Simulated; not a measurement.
The numbers below are computed, except where a source is named.
All-electron atom: Cl4+ in [Ne] 3s2 3p1 (the NIST ground configuration).

Code: a radial shooting solver on a logarithmic mesh with Libxc functionals. Model: scalar-relativistic Kohn-Sham, XLYP, spin-polarised, spherical densities, finite nucleus; open shells are filled with parallel spins first; Fermi nuclear charge, rms radius 3.3654 fm.

Energy parts (eV):
| part | energy |
|---|---|
| total | -12436.303 |
| kinetic | 12495.878 |
| electron-nucleus | -28833.888 |
| Hartree | 4627.933 |
| exchange-correlation | -726.227 |

Orbitals (lengths in bohr, moments of r in powers of bohr; <r^-3> diverges for s and p1/2):
| orbital | occ. | eigenvalue (eV) | <r^4> | <r^-3> |
|---|---|---|---|---|
| 1s up | 1 | -2820.324 | 0.0003197 | - |
| 1s down | 1 | -2820.069 | 0.0003196 | - |
| 2s up | 1 | -316.5021 | 0.09758 | - |
| 2s down | 1 | -316.2572 | 0.09724 | - |
| 2p up | 3 | -255.9632 | 0.08820 | 103.6 |
| 2p down | 3 | -255.6228 | 0.08780 | 103.6 |
| 3s up | 1 | -74.5383 | 6.639 | - |
| 3s down | 1 | -72.6809 | 6.798 | - |
| 3p up | 1 | -60.2890 | 9.237 | 12.72 |
| 3p down | 0 | -58.5023 | 9.639 | 12.67 |

The highest occupied level is 3p up at -60.289 eV. The spin density at the nucleus is -0.1897 e/bohr^3 (1s -0.1901, 2s 0.0676, 3s -0.0671). The density falls to 0.001 e/bohr^3 at r = 2.83 bohr. For comparison, the ionisation energy in NIST's Atomic Spectra Database is 67.7 eV (semi-empirical). In exact Kohn-Sham theory the highest level is minus the ionisation energy, but local and semilocal functionals leave it too shallow, through self-interaction and a potential that decays too fast; potentials with the right tail come closer. Summed over all electrons, <r^2> = 8.285 bohr^2, which gives a Langevin (diamagnetic) susceptibility term of -6.56 x 10^-6 cm^3/mol.

The calculation behind this took 0.23 s of wall time on one thread (processor not recorded).
